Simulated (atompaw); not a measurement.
# Pseudopotential generation for sulfur: PAW (atompaw), PBE, non-relativistic.

atompaw 4.2.0.5 input, output lines left out:

```
S 16
GGA-PBE loggrid 1500 logderivrange -3 5 201
3 3 0 0 0 0
3 1 4
0 0 0
c
c
v
c
v
1
1.60 1.55 1.20 0.90
y
-0.45
n
y
0.55
n
custom polynom gramschmidtortho sinc
bessel
1.60
1.60
1.60
1.60
```

All-electron outer shells of the reference configuration (PBE, non-relativistic, ld1.x):

```
shell  level (eV)  outermost node (bohr)  outermost maximum (bohr)
   2p     -156.49                      –                      0.33
   3s      -17.14                   0.60                      1.42
   3p       -7.02                   0.58                      1.61
```

Calculated quality:

| Property | Result |
| --- | --- |
| Cutoffs needed | 18 Ry and 30 Ry (the cutoffs (Ry, on a coarse ladder) from which the occupation-weighted sum of valence levels, in a spherical-Bessel basis at the reference potential, stays within 10 and 1 mRy of its value at 400 Ry) |
| Ghost test | no extra level below or beside the all-electron valence levels (s, p, d, f tested) (spherical-Bessel basis up to 400 Ry, 20 bohr box) |
| Lowest eigenvalue of the overlap operator | 0.20 (s channel) |
| Overlap eigenvalues printed by atompaw (projector basis) | 0.201, 0.912, 1.36, 5.23 |
| Share of each valence orbital outside the PAW sphere | 3s 51 %, 3p 66 % |

Generation and tests took about 0.59 s on one core of a shared server CPU.
